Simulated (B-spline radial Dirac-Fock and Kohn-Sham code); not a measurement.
Magnetic form factor of the 5d shell of U¹⁸⁺

System: uranium as U¹⁸⁺, [Xe] 4f14 5d6.

Input of the calculation (task.json; shells as n, l, electrons):

```json
{"items": [{
  "Z": 92,
  "q": 18,
  "cfg": [[1, 0, 2], [2, 0, 2], [2, 1, 6], [3, 0, 2], [3, 1, 6], [3, 2, 10], [4, 0, 2], [4, 1, 6], [4, 2, 10], [4, 3, 14], [5, 0, 2], [5, 1, 6], [5, 2, 6]],
  "A": 238,
  "rrms": 5.8571,
  "do": ["scatter"],
  "s": [0.0, 0.05, 0.1, 0.15, 0.2, 0.25, 0.3, 0.35, 0.4, 0.45, 0.5, 0.6, 0.7, 0.8, 0.9, 1.0, 1.1, 1.2, 1.4, 1.6, 1.8, 2.0, 2.5, 3.0, 3.5, 4.0, 5.0, 6.0],
  "pz": [0, 0.1, 0.14, 0.19, 0.27, 0.37, 0.51, 0.7, 0.97, 1.3, 1.9, 2.6, 3.6, 4.9, 6.8, 9.4, 13.0, 18.0, 25.0, 35.0, 48.0],
  "hv_scatter": [1000, 2000, 5000, 10000, 20000, 30000, 100000, 1000000]
}]}
```

Command: `python xray_run.py task.json out`

These are calculated numbers from a radial atomic solver; the model is configuration-average Dirac-Fock orbitals. ⟨j_K⟩ is the integral of the 5d radial density with the spherical Bessel function j_K(4πsr), s = sin θ/λ.

```
s (Å⁻¹)     ⟨j0⟩     ⟨j2⟩    ⟨j4⟩
      0   1.0000   0.0000  0.0000
   0.05   0.9866   0.0053  0.0000
    0.1   0.9475   0.0208  0.0002
   0.15   0.8851   0.0450  0.0007
    0.2   0.8036   0.0755  0.0022
   0.25   0.7080   0.1097  0.0051
    0.3   0.6039   0.1444  0.0099
   0.35   0.4972   0.1770  0.0168
    0.4   0.3929   0.2047  0.0260
   0.45   0.2957   0.2257  0.0373
    0.5   0.2089   0.2389  0.0503
    0.6   0.0749   0.2404  0.0788
    0.7  -0.0036   0.2129  0.1057
    0.8  -0.0345   0.1671  0.1252
    0.9  -0.0327   0.1152  0.1337
      1  -0.0137   0.0674  0.1306
    1.1   0.0101   0.0300  0.1177
    1.2   0.0305   0.0051  0.0982
    1.4   0.0497  -0.0112  0.0538
    1.6   0.0434  -0.0018  0.0187
```

Radial moments of the shell: ⟨r²⟩ = 0.7291, ⟨r⁴⟩ = 0.7507, ⟨r⁶⟩ = 1.011 in powers of bohr.
